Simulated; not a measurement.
The fermium ion Fm+ inside a hard spherical wall (all orbitals vanish at R), configuration held at [Rn] 5f12 7s1 and not refilled when levels cross. All-electron calculation, scalar-relativistic Kohn-Sham, PBE, spin-polarised, spherical densities, finite nucleus; open shells are filled with parallel spins first (spin-orbit coupling, left out, can overturn this in heavy ions); Fermi nuclear charge, rms radius 5.89 fm (estimated from 0.836 A^(1/3) + 0.57 fm). Program: a radial shooting solver on a logarithmic mesh with Libxc functionals. Eigenvalues in eV for spin up, with the zero of energy where the potential of the charges vanishes at infinity; a dash marks a level that is unbound or too diffuse for the functional's potential to be trusted. A positive occupied level is held by the wall or, in an anion where self-interaction has pushed it up, behind a barrier. The pressure on the wall is -dE/dV.

R (bohr)  E (hartree)  kinetic (hartree)    e(6s)    e(6p)    e(5f)   e(7s)  e(6d, empty)  e(7p, empty)  pressure (GPa)
free      -34692.5182          42386.531  -67.125  -32.144  -12.349  -9.913        -6.572        -5.410               0
15        -34692.5182          42386.531  -67.125  -32.144  -12.349  -9.913        -6.572        -5.409        < 0.0001
10        -34692.5181          42386.533  -67.115  -32.134  -12.339  -9.903        -6.557        -5.312         0.00479
8         -34692.5160          42386.555  -67.028  -32.051  -12.254  -9.802        -6.445        -4.846           0.104
7         -34692.5104          42386.602  -66.873  -31.903  -12.101  -9.572        -6.236        -4.110           0.463
5         -34692.4266          42387.091  -65.734  -30.856  -10.951  -6.967        -4.447         1.701            10.9
3.5       -34691.7356          42390.645  -61.058  -26.432   -5.848   7.641         3.631        25.976             249

Timing: 7 timed runs behind this took 0.34 to 0.39 s of wall time each (median 0.37 s), on one thread (processor not recorded).
